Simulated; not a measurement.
One molecule, several partners

N₂ beside different partners, each pair relaxed from a docking trial to one local arrangement, named by its closest contact against the van der Waals radii; a more strongly bound one may exist. Pairs that react, share a proton or have a doubtful reference are left out. Counterpoise interaction energies from the frozen fragments; negative means bound. Gas-phase electronic energies, without zero-point energy, by CCSD(T) at an estimated basis limit (MP2 extrapolated from triple and quadruple zeta, plus CCSD(T) − MP2 in triple zeta); the program, def2-TZVPPD and QZVPPD, frozen cores, on PBE0-D4/def2-TZVP (TZVPD for anions) structures. Extrapolation: Hartree–Fock as exp(−7.88 √X), correlation as X^−2.97.

```tsv
partner	closest contact, atom of N₂ first (Å)	interaction energy (kJ/mol)
OH⁻	N···O 2.69	-8.8
C₂H₂ (SMILES C#C)	N···H 2.60	-3.2
HF	N···H 2.03	?
H₂	N···H 3.02	-0.8
AsH₃	N···As 3.58	-2.4
H₂S	N···H 2.84	-2.3
```

(1) What is the interaction energy with HF? (To be estimated.)

The T1 diagnostic stays at or below 0.025. The filled d shells of As are correlated in sets not built for that, so values that involve them are less sure.

For scale, one of the runs: CCSD(T)/def2-TZVPPD, 182 basis functions (an equivalent command: `dft run in.yaml --threads 2`). Time: 14 s of wall clock on 2 CPU threads; the host was shared. Peak host memory: 1.9 GiB.

## Answers

(1) By the calculation: -9.6 kJ/mol. It counts from the two fragments frozen as in the pair.

Hardware for the timed runs behind this: 2 threads of Arm Neoverse V1 (where recorded). Some machines were shared with other jobs. The program was a development build.
